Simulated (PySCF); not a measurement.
PySCF input (HF/def2-TZVPD):

```python
from pyscf import gto, scf, dft

mol = gto.M(
    atom='''
    C    -2.37805958    0.12344049   -0.29596244
    C    -1.01015187    0.24465946    0.38502061
    C     0.09658575   -0.26031063   -0.51771405
    S     1.72286772   -0.09110790    0.20799352
    H    -2.58521674   -0.92109662   -0.55362749
    H    -3.19693647    0.47468765    0.34711559
    H    -2.38524333    0.69140350   -1.23076968
    H    -0.83133231    1.30130677    0.62339138
    H    -1.10217967   -0.25536776    1.38132669
    H    -0.03804079   -1.32593439   -0.74086579
    H     2.32282013    0.84599116   -0.58253182
    ''',
    basis='def2-tzvpd',
    charge=-1,
    spin=0,
    verbose=4,
)

mf = scf.RHF(mol).density_fit(auxbasis='def2-universal-jkfit')
mf.conv_tol = 1e-9
mf.max_cycle = 100
mf.max_memory = 1500
mf.kernel()
if not mf.converged:
    mf = mf.newton()
    mf.kernel(mf.make_rdm1())
mf.analyze()
```

Output:

```
PySCF version 2.14.0

[INPUT] verbose = 4
[INPUT] num. atoms = 11
[INPUT] num. electrons = 42
[INPUT] charge = -1
[INPUT] spin (= nelec alpha-beta = 2S) = 0
[INPUT] symmetry False subgroup None
[INPUT] Mole.unit = angstrom
[INPUT] Symbol           X                Y                Z      unit          X                Y                Z       unit  Magmom
[INPUT]  1 C     -2.378059580000   0.123440490000  -0.295962440000 AA   -4.493881314098   0.233268718782  -0.559287954758 Bohr   0.0
[INPUT]  2 C     -1.010151870000   0.244659460000   0.385020610000 AA   -1.908910378517   0.462339373184   0.727583505213 Bohr   0.0
[INPUT]  3 C      0.096585750000  -0.260310630000  -0.517714050000 AA    0.182520615036  -0.491915798013  -0.978337765339 Bohr   0.0
[INPUT]  4 S      1.722867720000  -0.091107900000   0.207993520000 AA    3.255748139654  -0.172168978784   0.393050788484 Bohr   0.0
[INPUT]  5 H     -2.585216740000  -0.921096620000  -0.553627490000 AA   -4.885351611241  -1.740620346063  -1.046204331130 Bohr   0.0
[INPUT]  6 H     -3.196936470000   0.474687650000   0.347115590000 AA   -6.041334365934   0.897029653213   0.655953398667 Bohr   0.0
[INPUT]  7 H     -2.385243330000   0.691403500000  -1.230769680000 AA   -4.507456634146   1.306563256566  -2.325817617619 Bohr   0.0
[INPUT]  8 H     -0.831332310000   1.301306770000   0.623391380000 AA   -1.570990384402   2.459113399342   1.178038976615 Bohr   0.0
[INPUT]  9 H     -1.102179670000  -0.255367760000   1.381326690000 AA   -2.082817716363  -0.482575127444   2.610329132652 Bohr   0.0
[INPUT] 10 H     -0.038040790000  -1.325934390000  -0.740865790000 AA   -0.071886674662  -2.505652856242  -1.400033438160 Bohr   0.0
[INPUT] 11 H      2.322820130000   0.845991160000  -0.582531820000 AA    4.389493882327   1.598691596203  -1.100825598644 Bohr   0.0

nuclear repulsion = 152.883353460264
number of shells = 90
number of NR pGTOs = 305
number of NR cGTOs = 220
basis = def2-tzvpd
ecp = {}

******** <class 'pyscf.df.df_jk.DFRHF'> ********
method = DFRHF
initial guess = minao
damping factor = 0
level_shift factor = 0
DIIS = <class 'pyscf.scf.diis.CDIIS'>
diis_start_cycle = 1
diis_space = 8
diis_damp = 0
SCF conv_tol = 1e-09
SCF conv_tol_grad = None
SCF max_cycles = 100
direct_scf = False
Set gradient conv threshold to 3.16228e-05
Initial guess from minao.
******** <class 'pyscf.df.df.DF'> ********
auxbasis = def2-universal-jkfit
init E= -515.518786924903
  HOMO = -0.137183520488207  LUMO = 0.0473844123512911  gap/eV = 5.02235
cycle= 1 E= -515.126087774826  delta_E= 0.393  |g|= 0.383  |ddm|= 2.72
  HOMO = 0.00216343555200993  LUMO = 0.169531491480896  gap/eV = 4.55432
cycle= 2 E= -515.177598952898  delta_E= -0.0515  |g|= 0.165  |ddm|= 3.06
  HOMO = -0.0664643327581018  LUMO = 0.170086247150202  gap/eV = 6.43687
cycle= 3 E= -515.185721708289  delta_E= -0.00812  |g|= 0.0673  |ddm|= 0.662
  HOMO = -0.0554277080933439  LUMO = 0.168968584332088  gap/eV = 6.10613
cycle= 4 E= -515.187454396193  delta_E= -0.00173  |g|= 0.0145  |ddm|= 0.608
  HOMO = -0.0563029528457655  LUMO = 0.169205218183421  gap/eV = 6.13639
cycle= 5 E= -515.187632417001  delta_E= -0.000178  |g|= 0.00665  |ddm|= 0.146
  HOMO = -0.0557151500251862  LUMO = 0.169034894556123  gap/eV = 6.11576
cycle= 6 E= -515.187674631355  delta_E= -4.22e-05  |g|= 0.00258  |ddm|= 0.09
  HOMO = -0.0558038838028523  LUMO = 0.168944337712823  gap/eV = 6.11571
[...]
cycle= 12 E= -515.187688653456  delta_E= -1.44e-10  |g|= 4.04e-06  |ddm|= 0.000328
  HOMO = -0.0558182685046944  LUMO = 0.168873003108754  gap/eV = 6.11416
Extra cycle  E= -515.187688653467  delta_E= -1.06e-11  |g|= 2.05e-06  |ddm|= 4.66e-05
converged SCF energy = -515.187688653467
**** SCF Summaries ****
Total Energy =                        -515.187688653466807
Nuclear Repulsion Energy =             152.883353460263720
One-electron Energy =                -1019.573585723832480
Two-electron Energy =                  351.502543610101952
Two-electron Coulomb Energy =          394.760860864544838
DFT Exchange-Correlation Energy =      -43.258317254442886
HOMO-LUMO gap [eV] =                     6.114160927198205
**** MO energy ****
MO #1   energy= -91.7427782175601  occ= 2
MO #2   energy= -11.0521889177156  occ= 2
MO #3   energy= -11.0369418022695  occ= 2
MO #4   energy= -10.9812231159674  occ= 2
MO #5   energy= -8.74495405978068  occ= 2
MO #6   energy= -6.42682944474349  occ= 2
MO #7   energy= -6.42582090637073  occ= 2
MO #8   energy= -6.42579301995715  occ= 2
MO #9   energy= -0.866997786061308 occ= 2
MO #10  energy= -0.783011078243227 occ= 2
MO #11  energy= -0.67269013602662  occ= 2
MO #12  energy= -0.556705260016198 occ= 2
MO #13  energy= -0.433369412949443 occ= 2
MO #14  energy= -0.40839532833445  occ= 2
MO #15  energy= -0.356232388223969 occ= 2
MO #16  energy= -0.329746953931974 occ= 2
MO #17  energy= -0.303251025533199 occ= 2
MO #18  energy= -0.288278352750734 occ= 2
MO #19  energy= -0.246592070761274 occ= 2
MO #20  energy= -0.146626557376731 occ= 2
MO #21  energy= -0.0558182685046944 occ= 2
MO #22  energy= 0.168873003108754  occ= 0
MO #23  energy= 0.197966307605399  occ= 0
MO #24  energy= 0.199695357901931  occ= 0
MO #25  energy= 0.203638392779614  occ= 0
MO #26  energy= 0.23403434183397   occ= 0
MO #27  energy= 0.248889549099174  occ= 0
MO #28  energy= 0.282178728659155  occ= 0
MO #29  energy= 0.291276285309902  occ= 0
MO #30  energy= 0.299882396525882  occ= 0
MO #31  energy= 0.312885779198354  occ= 0
MO #32  energy= 0.329053463979656  occ= 0
MO #33  energy= 0.344175633546657  occ= 0
MO #34  energy= 0.356166844198081  occ= 0
MO #35  energy= 0.358790975108466  occ= 0
MO #36  energy= 0.37520676778847   occ= 0
MO #37  energy= 0.390182838195821  occ= 0
MO #38  energy= 0.404991280888171  occ= 0
MO #39  energy= 0.413563301722792  occ= 0
MO #40  energy= 0.418640513198216  occ= 0
MO #41  energy= 0.426476637220071  occ= 0
MO #42  energy= 0.432617230469339  occ= 0
MO #43  energy= 0.444896108485659  occ= 0
MO #44  energy= 0.459267964230076  occ= 0
MO #45  energy= 0.460679565550748  occ= 0
MO #46  energy= 0.469301098158271  occ= 0
MO #47  energy= 0.47412980692381   occ= 0
MO #48  energy= 0.491120685817327  occ= 0
MO #49  energy= 0.499257043260458  occ= 0
MO #50  energy= 0.506786282248221  occ= 0
MO #51  energy= 0.524982038738415  occ= 0
MO #52  energy= 0.529709378649982  occ= 0
MO #53  energy= 0.531048094429487  occ= 0
MO #54  energy= 0.538525159306177  occ= 0
MO #55  energy= 0.550614549593814  occ= 0
MO #56  energy= 0.557665099853831  occ= 0
MO #57  energy= 0.561428123109498  occ= 0
MO #58  energy= 0.571184185100296  occ= 0
MO #59  energy= 0.579732231561074  occ= 0
MO #60  energy= 0.584403125214555  occ= 0
MO #61  energy= 0.593265296193414  occ= 0
MO #62  energy= 0.601151588592577  occ= 0
MO #63  energy= 0.60227371330609   occ= 0
MO #64  energy= 0.612475914683571  occ= 0
MO #65  energy= 0.631563858429181  occ= 0
MO #66  energy= 0.638403255331832  occ= 0
MO #67  energy= 0.654589199559437  occ= 0
MO #68  energy= 0.660211346028808  occ= 0
MO #69  energy= 0.664414176201152  occ= 0
MO #70  energy= 0.67267530871705   occ= 0
MO #71  energy= 0.684828414681915  occ= 0
MO #72  energy= 0.69421169069016   occ= 0
MO #73  energy= 0.696034160988065  occ= 0
MO #74  energy= 0.711208774965021  occ= 0
MO #75  energy= 0.728962318057277  occ= 0
MO #76  energy= 0.741394436103523  occ= 0
MO #77  energy= 0.743819562607235  occ= 0
MO #78  energy= 0.750726413538579  occ= 0
MO #79  energy= 0.779945185376693  occ= 0
MO #80  energy= 0.794134577468833  occ= 0
MO #81  energy= 0.808262456346117  occ= 0
MO #82  energy= 0.86694180310458   occ= 0
MO #83  energy= 0.87039550515616   occ= 0
MO #84  energy= 0.883352819926037  occ= 0
MO #85  energy= 0.93166016857032   occ= 0
MO #86  energy= 0.942098488906314  occ= 0
MO #87  energy= 0.959965375872631  occ= 0
MO #88  energy= 0.977626823916325  occ= 0
MO #89  energy= 0.988653093065846  occ= 0
MO #90  energy= 0.991959022004567  occ= 0
MO #91  energy= 1.00537924994835   occ= 0
MO #92  energy= 1.01121295186438   occ= 0
MO #93  energy= 1.01643733371365   occ= 0
MO #94  energy= 1.02063107972691   occ= 0
MO #95  energy= 1.03927590736865   occ= 0
MO #96  energy= 1.04398677522091   occ= 0
MO #97  energy= 1.05513862689734   occ= 0
MO #98  energy= 1.06234973030394   occ= 0
MO #99  energy= 1.07132969181144   occ= 0
MO #100 energy= 1.09109944749936   occ= 0
MO #101 energy= 1.09899487385761   occ= 0
MO #102 energy= 1.13757626314591   occ= 0
MO #103 energy= 1.13992583519256   occ= 0
MO #104 energy= 1.18897290549097   occ= 0
MO #105 energy= 1.20993387453159   occ= 0
MO #106 energy= 1.24444476940223   occ= 0
MO #107 energy= 1.29969161280718   occ= 0
[...]
```

It need not be the lowest isomer of its formula. Whether it binds its extra electron was not tested at this geometry.
